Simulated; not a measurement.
`[F][Al]([SiH3])[Cl]` + `C[C](=N)[GeH3]` → `[CH3][Al]([SiH3])[Cl]` + `N=[C](F)[GeH3]`  (redistribution)

Program: an electronic-structure code. Geometries: PBE0-D4/def2-TZVP. ΔE: electronic, gas phase. CBS: MP2 limit from def2 TZ/QZ plus the TZ coupled-cluster correction, frozen cores. DFT in def2-TZVPP. B3LYP here is the variant with VWN-RPA as its local correlation; programs differ in this. For Ge outer-core shells are correlated without core-valence functions, which leaves a few kJ/mol of doubt a bond. Scalar relativity is left out up to krypton. Each species was taken in one conformer, which may not be the lowest.

```tsv
level	ΔE (kJ/mol)	difference from CCSD(T)/CBS
PBE-D4	175.4	-26.5
r2SCAN-D4	183.1	-18.8
PBE0-D4	181.5	-20.4
ωB97M-V	184.8	-17.1
PBE	174.0	-27.9
r2SCAN	182.8	-19.1
PBE0	180.4	-21.5
B3LYP	187.0	-14.9
HF/def2-TZVPP	197.3	-4.6
SCS-MP2/def2-TZVPP	203.0	1.1
CCSD/def2-TZVPP	198.2	-3.7
CCSD(T)/def2-TZVPP	196.3	-5.6
HF/def2-QZVPP	199.5	-2.4
HF/CBS(def2)	199.8	-2.1
MP2/CBS(def2)	209.9	8.0
CCSD/CBS(def2)	203.8	1.9
CCSD(T)/CBS	201.9	0
```

Largest T1 diagnostic among the species: 0.013.

From PBE to PBE0 (25 % exact exchange), in def2-TZVPP and without D4, ΔE moves by +6.4 kJ/mol.

CCSD(T)/CBS has its own doubt, a few kJ/mol and more with outer-core shells, so smaller differences from it don't rank the levels.

Wall-clock times of runs on species here (7 to 11 atoms): PBE-D4/def2-TZVPP single point (4 runs), 1.1 to 2.2 s each; PBE0-D4/def2-TZVP vibrational analysis (3 runs), 57 to 76 s each. They ran on 2 to 4 threads of Arm Neoverse V1 (where recorded). Some hosts were shared, so the times are rough. The program was a development build.
